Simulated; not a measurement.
Reactions of BFH$_{5}$NOSi, SMILES `N[SiH2]OBF`.

Isolated molecules relaxed with PBE0-D4/def2-TZVP; ΔE leaves out vibrations. CBS: MP2 limit from def2 TZ/QZ plus the TZ coupled-cluster correction, frozen cores. This one scheme is used for every species, atoms too. Functionals use def2-TZVPP. Open shells (•) are unrestricted, without spin–orbit coupling. Spin–orbit coupling would lower the free atoms: a little for B, F, O, Si. Elements past krypton have def2 core potentials. For Ge, I, In, Te outer-core shells are correlated without core-valence functions, so the limit isn't a true one: a few kJ/mol of doubt a bond, and 10 to 20 or more in all where bonds break to atoms. Scalar relativity is left out up to krypton. Each species was taken in one conformer, which may not be the lowest.

| reaction | MP2/CBS(def2) (eV) | r2SCAN-D4 (eV) |
| --- | --- | --- |
| `N[SiH2]OBF` → `OBF` + `N[SiH]` | 2.90 | 2.83 |
| `N[SiH2]OBF` + H₂Te → `N[SiH2][TeH]` + `OBF` | 0.34 | 0.40 |
| `N[SiH2]OBF` + `[NH2][GeH2][SiH2]O` → `N[SiH2][GeH2][NH2]` + `O[SiH2]OBF` | 0.07 | 0.08 |
| `N[SiH2]OBF` + `CB[SiH3]` → `CBBF` + `N[SiH2]O[SiH3]` | 0.53 | 0.63 |
| `N[SiH2]OBF` + `B[SiH2][InH2]` → `N[SiH2][InH2]` + `B[SiH2]OBF` | 0.79 | 0.79 |
| `N[SiH2]OBF` + HI → `N[SiH2]I` + `OBF` | 0.00 | 0.06 |
| `N[SiH2]OBF` → `NB(O)[SiH2]F` | 0.93 | 0.82 |
| `N[SiH2]OBF` + H₂ → `BO[SiH2]N` + H–F | 1.40 | 1.54 |
| `N[SiH2]OBF` → B• + F• + 5 H• + N• + O• + Si• | 41.25 | 40.29 |
| `N[SiH2]OBF` + `O=[CH][AlH][F]` → `F[BH][AlH][F]` + `N[SiH2]OC=O` | 1.59 | 1.44 |

(1) Give the CCSD(T)/CBS values in the same order. (Estimate.)

Largest T1 diagnostic: 0.015, for `O=[CH][AlH][F]`.

Answers

(1) The calculation gave: 2.73, 0.41, 0.07, 0.57, 0.69, 0.08, 0.88, 1.39, 40.33, 1.54 eV.

Wall times of runs on species here (2 to 12 atoms): PBE0-D4/def2-TZVPP single point (23 runs), 0.05 to 3.7 s each; r2SCAN-D4/def2-TZVPP single point (23 runs), 0.2 to 7 s each; PBE0-D4/def2-TZVP relaxation (23 runs), 0.15 s to 2.7 min each; CCSD(T)/def2-TZVPP single point (23 runs), 0.1 s to 3.4 min each; PBE0-D4/def2-TZVP vibrational analysis (18 runs), 0.15 s to 2.6 min each. They ran on 2 to 4 threads of various AMD EPYC, Arm Neoverse and Intel Xeon processors (where recorded). Some hosts were shared, so the times are rough. The program was a development build.
